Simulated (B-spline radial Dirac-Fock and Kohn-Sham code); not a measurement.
# X-ray scattering factor of Eu⁶⁺

System: the Eu⁶⁺ ion, 1s2 2s2 2p6 3s2 3p6 3d10 4s2 4p6 4d10 4f5 5s2 5p4.

Input file task.json (cfg lists n, l and occupation; rrms is the nuclear radius in fm):

```json
{"items": [{
  "Z": 63,
  "q": 6,
  "cfg": [[1, 0, 2], [2, 0, 2], [2, 1, 6], [3, 0, 2], [3, 1, 6], [3, 2, 10], [4, 0, 2], [4, 1, 6], [4, 2, 10], [4, 3, 5], [5, 0, 2], [5, 1, 4]],
  "A": 153,
  "rrms": 5.1115,
  "do": ["scatter"],
  "s": [0.0, 0.06, 0.07, 0.09, 0.11, 0.14, 0.17, 0.21, 0.26, 0.33, 0.41, 0.51, 0.63, 0.78, 0.98, 1.22, 1.52, 1.89, 2.35, 2.93, 3.64, 4.54, 5.65],
  "pz": [0, 0.1, 0.2, 0.3, 0.4, 0.5, 0.6, 0.8, 1.0, 1.2, 1.4, 1.6, 1.8, 2.0, 2.5, 3.0, 4.0, 5.0, 7.0, 10.0, 15.0, 20.0, 30.0, 40.0, 60.0, 100.0],
  "hv_scatter": [2000, 8047.8, 17479.3, 20000, 50000, 100000, 200000, 1000000]
}]}
```

Launch: `python xray_run.py task.json out`

Level of theory: relativistic Hartree-Fock (Dirac-Fock) wave functions, averaged over the configuration; a B-spline atomic structure program. f₀ is the Fourier transform of the spherical electron density, S the Waller-Hartree incoherent function, and s = sin θ/λ.

| s (Å⁻¹) | f₀ | S |
| --- | --- | --- |
| 0 | 57.000 | 0.000 |
| 0.06 | 56.321 | 0.697 |
| 0.07 | 56.081 | 0.938 |
| 0.09 | 55.502 | 1.507 |
| 0.11 | 54.801 | 2.176 |
| 0.14 | 53.549 | 3.317 |
| 0.17 | 52.102 | 4.560 |
| 0.21 | 49.959 | 6.276 |
| 0.26 | 47.104 | 8.390 |
| 0.33 | 43.104 | 11.150 |
| 0.41 | 38.880 | 13.973 |
| 0.51 | 34.330 | 17.049 |
| 0.63 | 29.825 | 20.250 |
| 0.78 | 25.332 | 23.792 |
| 0.98 | 20.957 | 27.984 |
| 1.22 | 17.587 | 32.309 |
| 1.52 | 14.870 | 36.501 |
| 1.89 | 12.130 | 40.114 |
| 2.35 | 9.155 | 43.296 |
| 2.93 | 6.644 | 46.241 |
| 3.64 | 5.174 | 48.842 |
| 4.54 | 4.228 | 51.133 |
| 5.65 | 3.247 | 52.978 |

f₀ starts at the number of electrons, 57, and has fallen to half at s ≈ 0.67 Å⁻¹. The sum of ⟨r²⟩ over the electrons is 26.00 bohr².

Values without a named source are computed, but for edge energies of neutral atoms, which are taken from tables.
